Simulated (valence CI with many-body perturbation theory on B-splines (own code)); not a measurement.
**Hs²⁶⁺: electric-dipole lines**

Level of theory: configuration interaction combined with many-body perturbation theory (CI+MBPT): four valence electrons over a frozen Dirac-Fock core [Xe] 4f14 5d10, radial functions for each j: 7 s, 7 p, 7 d, 7 f, 4 g, 2 h, with the one-electron correlation potential Σ1, the two-electron term Σ2, the three-electron term Σ3, Breit, model QED; selected CI, second order for the rest, scaled by the run's own slope (own B-spline code, finite nucleus).

The last digits are not significant, and no measured levels were compared; by estimate large intervals hold to a few tenths of a per cent, small ones and those within an open d or f shell to about a per cent. The start configuration was taken from a lighter ion of the sequence.

Lines 1 to 50 of 553 in falling wavelength, among levels below 277980 cm⁻¹, chosen from the strongest by gf and those to the six lowest levels. Wavelengths and rates use the calculated energies. Electric multipoles are in the length gauge, E1 and E2 with the static RPA response of the core. Weak lines are less certain than strong ones. Lines between different terms over intervals too small for the method are left out, as are lines whose strength nearly cancels. Where a level lies close to another of its J and parity, the split of strength between their lines is uncertain. The highest levels of a list are the least certain.

Levels are named by their leading jj configuration (3d3/2^4 stands for four electrons in 3d with j = 3/2), which in mixed levels can hold well under half, so a name can repeat and another be missing. Letters in brackets count levels of one name in rising energy.

```
λ vac (Å)                       Upper                       Lower   A (s⁻¹)  S (a.u.) with core polarisation  S without
    17130        (5f5/2^3 6s) J=2 [a]          (5f5/2^2 6s^2) J=2  7.42e+01                         9.22e-04   1.37e-03
     8494          (5f5/2^2 6s^2) J=4            (5f5/2^3 6s) J=4  1.02e+02                         2.77e-04   4.12e-04
     7274   (5f5/2^2 5f7/2^2) J=5 [e]  (5f5/2 5f7/2^2 6s) J=4 [g]  4.31e+02                         9.00e-04   1.32e-03
     7119   (5f5/2^2 5f7/2^2) J=4 [b]  (5f5/2 5f7/2^2 6s) J=5 [c]  5.32e+02                         8.53e-04   1.24e-03
     6609     (5f5/2^3 5f7/2) J=4 [b]  (5f5/2^2 5f7/2 6s) J=5 [d]  8.44e+02                         1.08e-03   1.58e-03
     6585     (5f5/2^3 5f7/2) J=5 [b]  (5f5/2^2 5f7/2 6s) J=6 [c]  1.06e+03                         1.65e-03   2.42e-03
     5528   (5f5/2^2 5f7/2^2) J=3 [f]  (5f5/2 5f7/2^2 6s) J=4 [f]  2.10e+03                         1.22e-03   1.81e-03
     5488          (5f7/2^2 6s^2) J=6  (5f5/2 5f7/2^2 6s) J=7 [a]  1.02e+03                         1.08e-03   1.60e-03
     4507            (5f5/2^3 6s) J=3          (5f5/2^2 6s^2) J=2  3.82e+02                         1.21e-04   1.78e-04
     4501               (5f7/2^4) J=4        (5f7/2^3 6s) J=3 [b]  1.36e+03                         5.51e-04   8.02e-04
     4488  (5f5/2 5f7/2^2 6s) J=7 [c]   (5f5/2^2 5f7/2^2) J=6 [a]  9.62e+02                         6.43e-04   9.54e-04
     4469     (5f5/2 5f7/2^3) J=6 [c]        (5f7/2^3 6s) J=5 [b]  2.08e+03                         1.19e-03   1.75e-03
     4351               (5f5/2^4) J=2        (5f5/2^3 6s) J=2 [a]  2.98e+03                         6.05e-04   8.89e-04
     4299     (5f5/2^3 5f7/2) J=4 [c]  (5f5/2^2 5f7/2 6s) J=4 [d]  2.93e+03                         1.03e-03   1.51e-03
     4296  (5f5/2 5f7/2^2 6s) J=8 [a]         (5f5/2^3 5f7/2) J=8  1.12e+03                         7.45e-04   1.10e-03
     4292          (5f7/2^2 6s^2) J=6  (5f5/2^2 5f7/2 6s) J=5 [d]  1.32e+03                         6.70e-04   1.00e-03
     4248   (5f5/2^2 5f7/2^2) J=5 [a]  (5f5/2 5f7/2^2 6s) J=5 [a]  1.23e+03                         5.12e-04   7.52e-04
     4156     (5f5/2^3 5f7/2) J=4 [b]  (5f5/2^2 5f7/2 6s) J=5 [c]  3.18e+03                         1.01e-03   1.48e-03
     4098   (5f5/2^2 5f7/2^2) J=6 [b]  (5f5/2 5f7/2^2 6s) J=5 [b]  1.85e+03                         8.17e-04   1.21e-03
     3797  (5f5/2 5f7/2^2 6s) J=6 [d]          (5f7/2^2 6s^2) J=6  1.34e+03                         4.71e-04   6.79e-04
     3780   (5f5/2^2 5f7/2^2) J=8 [c]  (5f5/2 5f7/2^2 6s) J=8 [b]  3.92e+03                         1.78e-03   2.61e-03
     3740  (5f5/2 5f7/2^2 6s) J=2 [a]      (5f5/2 5f7/2 6s^2) J=1  5.76e+03                         7.44e-04   1.10e-03
     3595               (5f5/2^4) J=2            (5f5/2^3 6s) J=1  4.41e+03                         5.05e-04   7.38e-04
     3527        (5f7/2^3 6s) J=5 [a]   (5f5/2^2 5f7/2^2) J=5 [b]  2.09e+03                         4.97e-04   7.29e-04
     3495            (5f7/2^3 6s) J=7   (5f5/2^2 5f7/2^2) J=8 [b]  3.48e+03                         1.10e-03   1.62e-03
     3381     (5f5/2 5f7/2^3) J=8 [a]  (5f5/2 5f7/2^2 6s) J=8 [b]  2.02e+03                         6.55e-04   9.42e-04
     3378   (5f5/2^2 5f7/2^2) J=5 [c]  (5f5/2 5f7/2^2 6s) J=4 [d]  3.41e+03                         7.14e-04   1.05e-03
     3330   (5f5/2^2 5f7/2^2) J=4 [f]  (5f5/2 5f7/2^2 6s) J=4 [e]  3.32e+03                         5.44e-04   7.88e-04
     3328   (5f5/2^2 5f7/2^2) J=5 [d]  (5f5/2 5f7/2^2 6s) J=4 [d]  4.84e+03                         9.68e-04   1.42e-03
     3321  (5f5/2 5f7/2^2 6s) J=6 [d]   (5f5/2^2 5f7/2^2) J=6 [a]  1.87e+03                         4.40e-04   6.49e-04
     3299     (5f5/2^3 5f7/2) J=5 [c]  (5f5/2^2 5f7/2 6s) J=4 [d]  2.78e+03                         5.43e-04   7.95e-04
     3291     (5f5/2^3 5f7/2) J=4 [b]  (5f5/2^2 5f7/2 6s) J=3 [c]  6.21e+03                         9.83e-04   1.43e-03
     3282     (5f5/2 5f7/2^3) J=7 [b]            (5f7/2^3 6s) J=7  2.28e+03                         5.98e-04   9.02e-04
     3257   (5f5/2^2 5f7/2^2) J=6 [b]  (5f5/2 5f7/2^2 6s) J=6 [b]  3.19e+03                         7.08e-04   1.03e-03
     3226            (5f7/2^3 6s) J=6   (5f5/2^2 5f7/2^2) J=6 [b]  1.98e+03                         4.26e-04   6.29e-04
     3168               (5f7/2^4) J=4        (5f7/2^3 6s) J=4 [b]  3.14e+03                         4.43e-04   6.48e-04
     3138   (5f5/2^2 5f7/2^2) J=6 [c]  (5f5/2 5f7/2^2 6s) J=5 [b]  4.39e+03                         8.70e-04   1.28e-03
     3116  (5f5/2^2 5f7/2 6s) J=6 [c]      (5f5/2 5f7/2 6s^2) J=5  4.70e+03                         9.12e-04   1.36e-03
     3115  (5f5/2^2 5f7/2 6s) J=5 [c]      (5f5/2 5f7/2 6s^2) J=5  4.11e+03                         6.75e-04   1.01e-03
     3087  (5f5/2 5f7/2^2 6s) J=3 [f]   (5f5/2^2 5f7/2^2) J=2 [f]  4.23e+03                         4.29e-04   6.32e-04
     3073     (5f5/2 5f7/2^3) J=5 [c]        (5f7/2^3 6s) J=4 [a]  1.19e+04                         1.88e-03   2.78e-03
     3043            (5f7/2^3 6s) J=8   (5f5/2^2 5f7/2^2) J=8 [a]  2.12e+03                         5.01e-04   7.41e-04
     3035     (5f5/2 5f7/2^3) J=5 [b]            (5f7/2^3 6s) J=6  4.28e+03                         6.49e-04   9.45e-04
     2926     (5f5/2 5f7/2^3) J=6 [c]            (5f7/2^3 6s) J=6  3.92e+03                         6.29e-04   9.07e-04
     2922     (5f5/2 5f7/2^3) J=2 [c]        (5f7/2^3 6s) J=2 [a]  5.86e+03                         3.61e-04   5.32e-04
     2885   (5f5/2^2 5f7/2^2) J=8 [c]      (5f5/2 5f7/2^2 6s) J=9  8.09e+03                         1.63e-03   2.39e-03
     2848               (5f7/2^4) J=4  (5f5/2 5f7/2^2 6s) J=3 [f]  3.70e+03                         3.79e-04   5.60e-04
     2828  (5f5/2 5f7/2^2 6s) J=7 [b]         (5f5/2^3 5f7/2) J=8  3.00e+03                         5.02e-04   7.38e-04
     2819        (5f7/2^3 6s) J=4 [b]     (5f5/2 5f7/2^3) J=3 [a]  9.51e+03                         9.46e-04   1.37e-03
     2796   (5f5/2^2 5f7/2^2) J=5 [c]  (5f5/2 5f7/2^2 6s) J=6 [c]  4.50e+03                         5.34e-04   7.78e-04
```

Timing: the calculation behind this took 4.9 min of wall time on one thread of Intel Xeon at 2.3 GHz. The host was shared with other jobs.
